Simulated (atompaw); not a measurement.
**How hard is this phosphorus PAW (atompaw) potential?**

phosphorus, PAW, made with atompaw 4.2.0.5 (LDA (PW92), scalar-relativistic). Core [Ne], reference 3s1.75 3p3.25. Waves: 3s (bound): rc 1.85 bohr; 3s channel at 0.35 Ry: rc 1.85 bohr; 3p (bound): rc 1.70 bohr; 3p channel at 0.2 Ry: rc 1.70 bohr; 3d channel at 0.4 Ry: rc 1.65 bohr; 3d channel at 2.45 Ry: rc 1.85 bohr. Local part: troulliermartins scheme with l = 3 at 1 Ry, radius 1.60 bohr. Core correction: smooth core density matched at 1.75 bohr. Augmentation charge: besselshape compensation charge, radius 1.65 bohr; PAW radius 1.85 bohr; waves and projectors: custom rrkj gramschmidtortho.

The pseudo-atom Hamiltonian at the reference potential is diagonalised in spherical Bessel functions j_l(qr) that vanish at 20 bohr, with q² up to the cutoff. All-electron valence levels (Ry): 3s -1.0437, 3p -0.4219.

Question: How do the lowest levels (Ry) of each channel move with the cutoff, and are there ghosts?

Answer:

```json
{"cutoff (Ry)": "8", "s #1": "-1.0435", "p #1": "-0.4096", "p #2": "0.0300", "d #1": "0.0656", "f #1": "0.1149", "f #2": "0.2449", "Σ f·Δε (mRy)": "40.4"}
{"cutoff (Ry)": "10", "s #1": "-1.0435", "p #1": "-0.4165", "p #2": "0.0297", "d #1": "0.0655", "f #1": "0.1149", "f #2": "0.2449", "Σ f·Δε (mRy)": "18.0"}
{"cutoff (Ry)": "15", "s #1": "-1.0435", "p #1": "-0.4210", "p #2": "0.0295", "d #1": "0.0651", "f #1": "0.1149", "f #2": "0.2449", "Σ f·Δε (mRy)": "3.2"}
{"cutoff (Ry)": "18", "s #1": "-1.0436", "p #1": "-0.4214", "p #2": "0.0295", "d #1": "0.0650", "f #1": "0.1149", "f #2": "0.2449", "Σ f·Δε (mRy)": "1.8"}
{"cutoff (Ry)": "25", "s #1": "-1.0437", "p #1": "-0.4218", "p #2": "0.0294", "d #1": "0.0648", "f #1": "0.1149", "f #2": "0.2449", "Σ f·Δε (mRy)": "0.4"}
{"cutoff (Ry)": "30", "s #1": "-1.0437", "p #1": "-0.4219", "p #2": "0.0294", "d #1": "0.0648", "f #1": "0.1149", "f #2": "0.2449", "Σ f·Δε (mRy)": "0.2"}
{"cutoff (Ry)": "400", "s #1": "-1.0437", "p #1": "-0.4219", "p #2": "0.0294", "d #1": "0.0648", "f #1": "0.1149", "f #2": "0.2449", "Σ f·Δε (mRy)": "0.0"}
```

Result: no extra level below or beside the all-electron valence levels (s, p, d, f tested); 10 mRy is reached at 12 Ry and 1 mRy at 21 Ry.

Cost: the atompaw run behind this took 1.2 s of wall time on one thread (processor not recorded).
